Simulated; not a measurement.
Species: No4+. Configuration: [Rn] 5f12. Calculated with a radial shooting solver on a logarithmic mesh with Libxc functionals: Dirac Kohn-Sham, PBE, spin-unpolarised, spherical densities, point nucleus; open shells fill j = l - 1/2 first.

Unscreened Slater integrals over Kohn-Sham orbitals (cm^-1). Large and small components are both included.

integral          value
F0(5f7/2,5f7/2)  201200
F2(5f7/2,5f7/2)  100460
F4(5f7/2,5f7/2)   65882
F6(5f7/2,5f7/2)   48494
F0(5f7/2,5f5/2)  203860
F2(5f7/2,5f5/2)  101810
F4(5f7/2,5f5/2)   66798
G2(5f7/2,5f5/2)  101610
G4(5f7/2,5f5/2)   66694
G6(5f7/2,5f5/2)   49112
F0(5f7/2,6p3/2)  149280
F2(5f7/2,6p3/2)   62376
G2(5f7/2,6p3/2)   35959
G4(5f7/2,6p3/2)   27324
F0(5f7/2,6p1/2)  168750
G4(5f7/2,6p1/2)   40275
F0(5f5/2,5f5/2)  206620
F2(5f5/2,5f5/2)  103300
F4(5f5/2,5f5/2)   67835
F0(5f5/2,6p3/2)  150200
F2(5f5/2,6p3/2)   61552
G2(5f5/2,6p3/2)   34067
G4(5f5/2,6p3/2)   26107
F0(5f5/2,6p1/2)  170130
G2(5f5/2,6p1/2)   53035
F0(6p3/2,6p3/2)  129150
F2(6p3/2,6p3/2)   71049
F0(6p3/2,6p1/2)  138850
G2(6p3/2,6p1/2)   69075
F0(6p1/2,6p1/2)  152470

Run time: the calculation behind this took 0.29 s of wall time on one thread (processor not recorded).
